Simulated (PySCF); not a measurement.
```xyz
9

C     -1.4211    -0.2021     0.0313
Si    -0.1971     1.2151    -0.3270
C      1.4086     0.2777     0.0947
H     -1.0553    -1.2019    -0.2586
H     -1.5345    -0.2206     1.1346
H     -2.4237    -0.0383    -0.3911
H      2.2775     0.9349     0.2483
H      1.6280    -0.3435    -0.7977
H      1.3177    -0.4213     0.9435
```

Charge 0, multiplicity 1.

**Question.** Give the Mulliken and meta-Löwdin atomic charges from PySCF with ωB97X-D3(BJ)/def2-TZVP // PBE0-D3(BJ)/def2-SVP.

**Answer.** 
```
atom  Mulliken (e)  meta-Löwdin (e)
----  ------------  ---------------
C1           -0.49            -0.58
Si2           0.23             0.46
C3           -0.49            -0.58
H4            0.12             0.11
H5            0.12             0.12
H6            0.13             0.12
H7            0.13             0.12
H8            0.12             0.12
H9            0.12             0.11
```
